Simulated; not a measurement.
Coupled-cluster diagnostics for [closo-2-CB6 (H on C)]- (CH7B6⁻).

Geometry of the singlet (PBE-D4/def2-SVPD):

```xyz
14

B    -0.523   -0.554    1.176
B    -0.805    0.833    0.022
B    -0.094   -0.006   -1.418
B     0.944    0.907   -0.499
B     0.771   -0.861   -0.076
B    -1.016   -0.924   -0.366
C     0.604    0.506    0.970
H    -0.874   -0.944    2.270
H     1.135    0.950    1.823
H    -1.560    1.773    0.181
H    -0.156    0.007   -2.630
H     1.800    1.720   -0.782
H     1.660   -1.689   -0.019
H    -1.887   -1.718   -0.653
```

Correlated methods freeze 7 core orbitals.

Task: Estimate the CCSD(T) correlation energy, the shares of MP2 and (T), T1 and the reference's ⟨S²⟩ for: charge -1, singlet, own geometry in def2-SVPD; and the rough time on 4 threads of Intel Xeon on a shared host.

Result: 
```
                           state      basis  correlation (eV)  MP2 share (%)  (T) share (%)     T1  ⟨S²⟩ (pure)  wall time
charge -1, singlet, own geometry  def2-SVPD           -22.481           90.2            4.8  0.009  0.00 (0.00)       32 s
```
Customary marks for T1 are 0.02 (closed shells), 0.045 (open shells) and about 0.05 (3d metals). T1 stays under 0.02 throughout.
